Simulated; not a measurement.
Results of a calculation; reference values are marked as such.
Species: F3+. Configuration: [He] 2s2 2p2.

Code: a radial shooting solver on a logarithmic mesh with Libxc functionals. Model: Dirac Kohn-Sham, LDA (Slater exchange, Perdew-Wang correlation), spin-unpolarised, spherical densities, finite nucleus; open shells fill j = l - 1/2 first; Fermi nuclear charge, rms radius 2.8976 fm.

Energy parts (eV):
part                     energy
total                 -2580.386
kinetic                2577.347
electron-nucleus      -5793.442
Hartree                 847.490
exchange-correlation   -211.780

Orbitals (lengths in bohr, moments of r in powers of bohr; r(90%) holds 90 % of the orbital's charge):
| orbital | occ. | eigenvalue (eV) | <1/r> | r(90%) | <r^2> |
|---|---|---|---|---|---|
| 1s1/2 | 2 | -736.7054 | 8.597 | 0.317 | 0.04223 |
| 2s1/2 | 2 | -90.7456 | 1.658 | 1.37 | 0.9178 |
| 2p1/2 | 2 | -72.8951 | 1.573 | 1.37 | 0.8469 |
| 2p3/2 | 0 | -72.7937 | 1.570 | 1.37 | 0.8491 |

The highest occupied level is 2p1/2 at -72.895 eV. The electron density at the nucleus is 467.1 e/bohr^3.

Run on one thread of a shared host, so times are rough (Arm Neoverse V2): 0.03 s of CPU time, 0.03 s wall, 13 iterations on 2189 mesh points.
